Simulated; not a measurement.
Reaction (cleavage of the B–Ga bond): `[BH2][Ga]([BH2])[F]` + acetic acid → `BOC(C)=O` + `[BH2][GaH][F]`

Gas-phase electronic energies from the program, PBE0-D4/def2-TZVP geometries. CCSD(T)/CBS adds triple-zeta CCSD(T) − MP2 to the extrapolated MP2 energy (def2 sets, frozen cores). Functionals use def2-TZVPP. B3LYP here is the variant with VWN-RPA as its local correlation; programs differ in this. HSE06 is defined as in plane-wave codes. For Ga outer-core shells are correlated without core-valence functions, which leaves a few kJ/mol of doubt a bond. Scalar relativity is left out up to krypton. One conformer a species, not always the lowest.

`[BH2][Ga]([BH2])[F]`:

Cartesian coordinates in Å:
```
B 1.881 0.443 0.399
Ga -0.181 0.399 0.081
B -1.643 -0.969 -0.506
F -0.904 1.995 0.407
H 2.647 0.716 -0.479
H 2.359 0.186 1.465
H -1.936 -1.122 -1.656
H -2.224 -1.649 0.289
```

`CC(=O)O`:

Z-matrix (Å, degrees):
```
C
C 1 1.495
H 1 1.092 2 109.8
H 1 1.092 2 109.8 3 117.7
H 1 1.087 2 109.6 3 -121.2
O 2 1.200 1 126.0 3 121.1
O 2 1.346 1 111.6 3 -58.9
H 7 0.968 2 106.4 1 180.0
```

`BOC(C)=O`:

Cartesian coordinates in Å:
```
B -1.975 0.155 0.369
O -0.734 -0.407 0.307
C 0.255 0.077 -0.520
C 1.608 -0.238 0.025
O 0.016 0.633 -1.546
H -2.772 -0.432 1.035
H -2.200 1.187 -0.187
H 1.717 0.202 1.019
H 2.376 0.142 -0.644
H 1.708 -1.319 0.141
```

`[BH2][GaH][F]`:

```xyz
6

B    -0.889   -0.401   -0.583
Ga    0.730    0.467    0.392
F     1.400   -0.561    1.668
H    -2.010   -0.236   -0.201
H    -0.741   -1.087   -1.550
H     1.510    1.818    0.274
```

```tsv
level	ΔE (kJ/mol)	difference from CCSD(T)/CBS
LDA (SPW92)	-125.8	-3.7
PBE-D4	-115.8	6.3
revPBE-D4	-115.6	6.5
BLYP-D4	-125.7	-3.6
r2SCAN-D4	-123.3	-1.2
B97M-V	-129.5	-7.4
B3LYP-D4	-127.2	-5.1
r2SCANh-D4	-123.8	-1.7
r2SCAN0-D4	-124.5	-2.4
HSE06-D4	-117.9	4.2
BHLYP-D4	-130.4	-8.3
CAM-B3LYP-D4	-131.9	-9.8
ωB97X-V	-124.0	-1.9
ωB97M-V	-127.4	-5.3
B2PLYP	-128.4	-6.3
PBE	-115.0	7.1
revPBE	-110.8	11.3
BLYP	-123.7	-1.6
r2SCAN	-123.0	-0.9
PBE0	-117.3	4.8
B3LYP	-126.1	-4.0
r2SCANh	-123.6	-1.5
r2SCAN0	-124.2	-2.1
HSE06	-117.4	4.7
BHLYP	-130.7	-8.6
CAM-B3LYP	-131.4	-9.3
LC-ωPBE	-120.2	1.9
HF/def2-SVP	-137.4	-15.3
MP2/def2-SVP	-142.3	-20.2
CCSD/def2-SVP	-137.7	-15.6
CCSD(T)/def2-SVP	-139.4	-17.3
HF/def2-TZVPP	-134.2	-12.1
MP2/def2-TZVPP	-128.5	-6.4
SCS-MP2/def2-TZVPP	-129.4	-7.3
CCSD/def2-TZVPP	-124.3	-2.2
CCSD(T)/def2-TZVPP	-124.9	-2.8
HF/def2-QZVPP	-136.3	-14.2
MP2/def2-QZVPP	-127.6	-5.5
SCS-MP2/def2-QZVPP	-128.9	-6.8
HF/CBS(def2)	-136.5	-14.4
CCSD(T)/CBS	-122.1	0
```

(1) What do rigid-rotor, harmonic-oscillator terms from PBE0-D4/def2-TZVP frequencies (298.15 K, 1 bar) make of the CCSD(T)/CBS value? (An estimate is asked.)

Largest T1 diagnostic among the species: 0.015.

Answers

(1) Computed: ΔZPE = -4.8 kJ/mol, ΔH = -128.4 kJ/mol, ΔS = -7 J/(mol·K), ΔG = -126.3 kJ/mol.

In def2-TZVPP, CCSD(T) changes the Hartree–Fock value by +9.3 kJ/mol (the triples alone add −0.6 kJ/mol) and MP2 changes it by +5.7 kJ/mol. From BLYP to BHLYP (50 % exact exchange), in def2-TZVPP and without D4, ΔE moves by −7.0 kJ/mol. At CCSD(T), def2-SVP lies −17.3 kJ/mol from the extrapolated value and def2-TZVPP −2.8 kJ/mol.

CCSD(T)/CBS has its own doubt, a few kJ/mol and more with outer-core shells, so smaller differences from it don't rank the levels.

Wall-clock times of runs on species here (6 to 10 atoms): revPBE-D4/def2-TZVPP single point (4 runs), 0.85 to 3.1 s each; BHLYP-D4/def2-TZVPP single point (4 runs), 1.1 to 5.5 s each; B3LYP-D4/def2-TZVPP single point (4 runs), 1.5 to 8 s each; r2SCAN0-D4/def2-TZVPP single point (4 runs), 1.8 to 6 s each; wB97M-V/def2-TZVPP single point (4 runs), 3.6 to 17 s each; PBE0-D4/def2-TZVP vibrational analysis (4 runs), 43 s to 2.8 min each. They ran on 2 to 4 threads of various Arm Neoverse and Intel Xeon processors (where recorded). Some hosts were shared, and the program was a development build.
